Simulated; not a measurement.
Task: These are the eigenvalues of the occupied orbitals of an atom or ion with whole-number occupations (eV). All-electron calculation, non-relativistic Kohn-Sham, r2SCAN, spin-polarised, spherical densities, point nucleus; meta-GGA in the generalised Kohn-Sham scheme. Program: a radial shooting solver on a logarithmic mesh with Libxc functionals.

orbital  eigenvalue
1s down   -142978.1
1s up     -142978.1
2s up     -25708.91
2s down   -25708.73
2p up     -25005.31
2p down   -25005.17
3s up     -6871.657
3s down   -6871.618
3p up     -6515.229
3p down   -6515.191
3d up     -5849.606
3d down   -5849.511
4s up     -1910.316
4s down   -1910.274
4p up     -1735.388
4p down   -1735.326
4d up     -1407.211
4d down   -1407.105
4f up     -946.7139
4f down   -946.6036
5s up     -455.4454
5s down   -455.2378
5p up     -379.6419
5p down   -379.4409
5d up     -242.5839
5d down   -242.3730
5f up      -70.1830
6s up      -70.1670
5f down    -69.8293
6s down    -68.4599
6p up      -46.4460
6p down    -44.4928
6d up      -10.5746
6d down     -8.4060
7s up       -5.0631
7s down     -4.5003

Which element is it, and in what charge state? The configuration may be excited. Open shells, if any, are filled with parallel spins first.

Result: Z = 109, meitnerium, charge 0: Mt in [Rn] 5f14 6d7 7s2. The list shows which subshells hold electrons but not how many an open one holds; the 1s level, -5254.3 hartree, gives Z - s = 102.5 by -(Z - s)^2/2, which with screening narrows Z to a few neighbours, and the depths of the outer levels then fix element, charge and occupations together.

Timing: the calculation behind this needed 0.32 s of wall time on one thread (processor not recorded).
